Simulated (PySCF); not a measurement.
**Two-component Hartree-Fock for Hs⁸⁸⁺ (hassium, charge +88)**

Start: [Ar] 3d2; 3d3/2 filled at m_j = +1/2, +3/2. Calculated with PySCF 2.14 in an even-tempered Gaussian basis (14 s from 40 bohr⁻², ratio 2.8; 13 p from 52 bohr⁻², ratio 2.8; 8 d from 52 bohr⁻², ratio 2.8; 3 f from 160 bohr⁻², ratio 3): generalised Hartree-Fock with the X2C-1e Hamiltonian and a Gaussian nucleus; one run each with spin-orbit coupling (SO) switched off, then screened by Boettger's factors.

```tsv
spinor shell	electrons	ε, spin-free (eV)	ε, screened SO (eV)	weight of nominal j (screened SO)	rms radius, screened SO (bohr)
1s1/2	2	-182683.6	-182446.5	1.000	0.0116
2s1/2	2	-43151.1	-43071.4	1.000	0.0472
2p1/2	2	-35256.5	-42095.0	1.000	0.0388
2p3/2	4	-35256.5	-33169.5	1.000	0.0503
3s1/2	2	-16621.5	-16597.0	1.000	0.118
3p1/2	2	-14384.2	-16209.8	1.000	0.111
3d3/2	2	-13126.6	-13382.0	1.000	0.110
```

(1) Where does 3p3/2 lie, and what is the 3p spin-orbit splitting (screened SO)?

```json
{"quantity": "E (hartree)", "spin-free": "-32291.58908", "screened SO": "-32573.00879"}
{"quantity": "M_J", "spin-free": "2", "screened SO": "2"}
{"quantity": "⟨J²⟩", "spin-free": "8.000", "screened SO": "6.001"}
{"quantity": "⟨L²⟩", "spin-free": "12.000", "screened SO": "10.269"}
{"quantity": "⟨S²⟩", "spin-free": "2.000", "screened SO": "1.814"}
```

Each row is a mean over spinors that exchange with the open shell spreads, by up to 60.170 eV (3p1/2).

Breit and QED terms are absent; they matter most for the inner s and p1/2 levels.

Densities and radii are taken from the X2C orbitals without a picture-change correction, which distorts them close to the nucleus.

Without spin-orbit coupling the j labels of p, d and f shells carry no meaning; the spin-free column gives the mean over the occupied spinors of each nl shell, and its ⟨J²⟩ belongs to a mixture of degenerate components.

Results:

(1) At -13799.4 eV, 2410.4 eV above 3p1/2.

Run times: of two timed runs behind this, the shorter needed 4.2 s of wall time and the longer 10 s, on one thread of Intel Xeon Platinum 8375C. The hosts were shared with other jobs. Work shared with other runs, such as the integrals, isn't counted.
